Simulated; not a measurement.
The gradient vanishes at this geometry of SbH2(CH3) (point group Cs).

```xyz
7

Sb    -1.1287     0.0000    -0.0101
H     -1.9537     0.0000     1.4332
H     -2.0087     0.0000    -1.4215
C      1.0179     0.0000    -0.0205
H      1.3039     0.0000     1.0375
H      1.3847    -0.9059    -0.5093
H      1.3847     0.9059    -0.5093
```
Charge 0, spin multiplicity 1.

Task: Is this stationary point a minimum or a saddle point for PBE/def2-TZVP with def2 ECPs, restricted? Give the evidence from the Hessian.

Result: First-order saddle, 990i cm⁻¹. Modes (cm⁻¹): 990i, 54, 374, 523, 694, 826 (the lowest ones). The lowest imaginary mode moves mainly H2, H3. Stepping along it and relaxing lowers the energy by 47.1 kcal/mol: the bonds are kept, in a shape that is pyramidal, angles summing to 278° (that point against this one: H–Sb 1.73 against 1.66 Å; C–Sb 2.19 against 2.15 Å; sorted bond angles differing by up to 28°; H–C–Sb–H torsions 45/46/75/76/166/167° against 0/62/118/180°), and the point group is then Cs (minimum).
